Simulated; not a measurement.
Species: pyrazole, C₃H₄N₂, net charge 0, singlet state. 
Coordinates optimised at B3LYP-D3(BJ)/def2-TZVP:
```
C
N 1 1.3538
H 2 1.0047 1 127.82
N 2 1.3442 3 119.07 1 180.00
C 4 1.3274 2 104.37 3 -180.00
H 1 1.0766 2 122.01 3 0.00
C 1 1.3768 6 131.82 2 180.00
H 7 1.0758 1 127.18 6 0.00
H 5 1.0780 4 119.70 2 -180.00
```

Dipole moments at this geometry, in debye (magnitudes).

| level | program | dipole (D) |
|---|---|---|
| PBE/def2-TZVPD | unnamed code | (withheld) |
| BLYP/def2-TZVPD | unnamed code | 2.24 |
| r2SCAN/def2-TZVPD | unnamed code | 2.26 |
| PBE0/def2-TZVPD | unnamed code | 2.28 |
| BHLYP/def2-TZVPD | unnamed code | 2.33 |
| CCSD(T)/aug-cc-pVDZ | unnamed code | (withheld) |

### Question
What belongs in the gaps?

### Answer

- PBE/def2-TZVPD, dipole (D): 2.23
- CCSD(T)/aug-cc-pVDZ, dipole (D): 2.28
